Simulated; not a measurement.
Reaction (ligand exchange at the Si–N bond): `C[N]([SiH3])[AlH][F]` + `N[CH2][GeH3]` → `[SiH3]N[CH2][GeH3]` + `C[NH][AlH][F]`

Program: an electronic-structure code. Geometries: PBE0-D4/def2-TZVP. ΔE: electronic, gas phase. CBS: MP2 limit from def2 TZ/QZ plus the TZ coupled-cluster correction, frozen cores. Functionals use def2-TZVPP. B3LYP here is the variant with VWN-RPA as its local correlation; programs differ in this. For Ge outer-core shells are correlated without core-valence functions, which leaves a few kJ/mol of doubt a bond. Scalar relativity is left out up to krypton. Each species was taken in one conformer, which may not be the lowest.

```csv
level,ΔE (kcal/mol),difference from CCSD(T)/CBS
PBE-D4,0.5,-0.6
r2SCAN-D4,0.8,-0.3
PBE0-D4,0.7,-0.4
B3LYP-D4,0.2,-0.9
ωB97X-V,0.8,-0.3
ωB97M-V,1.0,-0.1
B2PLYP,0.3,-0.8
PBE,0.1,-1.0
r2SCAN,0.8,-0.3
PBE0,0.3,-0.8
B3LYP,-0.5,-1.6
HF/def2-TZVPP,-0.2,-1.3
MP2/def2-TZVPP,1.3,0.2
SCS-MP2/def2-TZVPP,1.0,-0.1
CCSD/def2-TZVPP,1.0,-0.1
CCSD(T)/def2-TZVPP,1.3,0.2
HF/def2-QZVPP,-0.2,-1.3
MP2/def2-QZVPP,1.2,0.1
SCS-MP2/def2-QZVPP,0.9,-0.2
HF/CBS(def2),-0.2,-1.3
MP2/CBS(def2),1.1,0.0
CCSD/CBS(def2),0.8,-0.3
CCSD(T)/CBS,1.1,0
```

Largest T1 diagnostic among the species: 0.012.

In def2-TZVPP, CCSD(T) changes the Hartree–Fock value by +1.5 kcal/mol (the triples alone add +0.3 kcal/mol) and MP2 changes it by +1.5 kcal/mol.

CCSD(T)/CBS has its own doubt, a few kJ/mol and more with outer-core shells, so smaller differences from it don't rank the levels.

Wall times of runs on species here (9 to 13 atoms): PBE-D4/def2-TZVPP single point (4 runs), 2.4 to 3.4 s each; r2SCAN-D4/def2-TZVPP single point (4 runs), 4.6 to 7 s each; MP2/def2-QZVPP single point (4 runs), 21 to 38 s each; CCSD(T)/def2-TZVPP single point (4 runs), 76 s to 8.8 min each. They ran on 2 to 4 threads of Arm Neoverse V1 or Intel Xeon Platinum 8488C (where recorded). Some hosts were shared, so the times are rough. The program was a development build.
